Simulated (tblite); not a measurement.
C2H5F5GeSi.
Atom-mapped SMILES: `[F:1][C:2]([F:3])([F:4])[C:5]([F:6])([F:7])[SiH2:8][GeH3:9]` (hydrogens: H10, H11 on Si8; H12, H13, H14 on Ge9)

Computed with GFN2-xTB (tblite), gas phase: L-BFGS steps from a force-field or distance-geometry start until the largest atomic force falls under 0.01 eV/Å.

Step 30: E = -929.3928 eV
```
atom  x, y, z in Å  |  force x, y, z in eV/Å
F1     -1.3642   -0.1387    1.8628    0.014   0.028  -0.005
C2     -1.5772    0.4579    0.6804   -0.008   0.017   0.020
F3     -2.8299    0.8995    0.6775    0.023  -0.018  -0.026
F4     -0.7709    1.5376    0.6517   -0.009   0.008   0.001
C5     -1.1903   -0.4825   -0.4495   -0.062   0.009   0.009
F6     -2.0920   -1.4964   -0.5041   -0.030  -0.003   0.001
F7     -1.3123    0.1973   -1.6241    0.042   0.008  -0.003
Si8     0.6134   -1.1467   -0.2180    0.032  -0.038   0.001
Ge9     2.0219    0.7036   -0.1495    0.007   0.040  -0.011
H10     0.7446   -1.9631   -1.4229    0.007  -0.038  -0.005
H11     0.4998   -1.9869    0.9715    0.006  -0.016   0.007
H12     1.9168    1.5365   -1.3838   -0.017   0.029   0.006
H13     1.8938    1.6415    1.0006   -0.011  -0.021   0.027
H14     3.4459    0.2402   -0.1148    0.006  -0.006  -0.021
```

Step 31: E = -929.3935 eV
```
atom  x, y, z in Å  |  force x, y, z in eV/Å
F1     -1.3609   -0.1372    1.8623    0.018   0.028  -0.019
C2     -1.5748    0.4579    0.6789   -0.022   0.031   0.039
F3     -2.8280    0.8999    0.6781    0.034  -0.037  -0.037
F4     -0.7708    1.5395    0.6497    0.000  -0.010  -0.007
C5     -1.1889   -0.4844   -0.4510   -0.104   0.049   0.033
F6     -2.0955   -1.4945   -0.5045   -0.009   0.008  -0.012
F7     -1.3077    0.1978   -1.6246    0.035  -0.006  -0.006
Si8     0.6130   -1.1482   -0.2178    0.049  -0.059   0.010
Ge9     2.0195    0.7032   -0.1480   -0.003   0.062  -0.023
H10     0.7492   -1.9665   -1.4212    0.003  -0.033  -0.003
H11     0.4966   -1.9875    0.9724    0.010  -0.016   0.004
H12     1.9090    1.5385   -1.3818   -0.016   0.020   0.023
H13     1.8951    1.6390    1.0049   -0.013  -0.027   0.019
H14     3.4436    0.2420   -0.1197    0.017  -0.011  -0.020
```

Problem. Estimate the geometry and energy of step 32. (The exact step hangs on the optimiser's Hessian estimate; all steps are aligned on step 31, rigid shifts and turns removed.)

Solution. E = -929.3946 eV, largest force 0.160 eV/Å
```
atom  x, y, z in Å  |  force x, y, z in eV/Å
F1     -1.3547   -0.1341    1.8614    0.025   0.029  -0.032
C2     -1.5706    0.4585    0.6768   -0.037   0.043   0.050
F3     -2.8242    0.9001    0.6787    0.030  -0.051  -0.047
F4     -0.7703    1.5428    0.6456    0.016  -0.034  -0.017
C5     -1.1877   -0.4871   -0.4530   -0.121   0.087   0.058
F6     -2.1023   -1.4906   -0.5055    0.020   0.030  -0.030
F7     -1.2986    0.1985   -1.6257    0.017  -0.027  -0.005
Si8     0.6129   -1.1519   -0.2173    0.058  -0.074   0.021
Ge9     2.0149    0.7033   -0.1457   -0.016   0.075  -0.036
H10     0.7577   -1.9733   -1.4180   -0.006  -0.025   0.003
H11     0.4909   -1.9888    0.9741    0.016  -0.018   0.004
H12     1.8943    1.5425   -1.3774   -0.015   0.014   0.042
H13     1.8973    1.6340    1.0130   -0.016  -0.034   0.008
H14     3.4396    0.2455   -0.1291    0.029  -0.015  -0.020
```

The energy changes by -0.0011 eV. The first-order estimate −F·Δx gives -0.0014 eV and the mean of the old and new forces, exact on a quadratic surface, -0.0011 eV. The step makes an angle of 77° with the force vector and moves no atom by more than 0.016 Å.

What follows is the cost of the whole relaxation. On Arm Neoverse V1, one thread, shared host with 32 logical CPUs at a one-minute load of 28, this took 0.61 s of wall time.
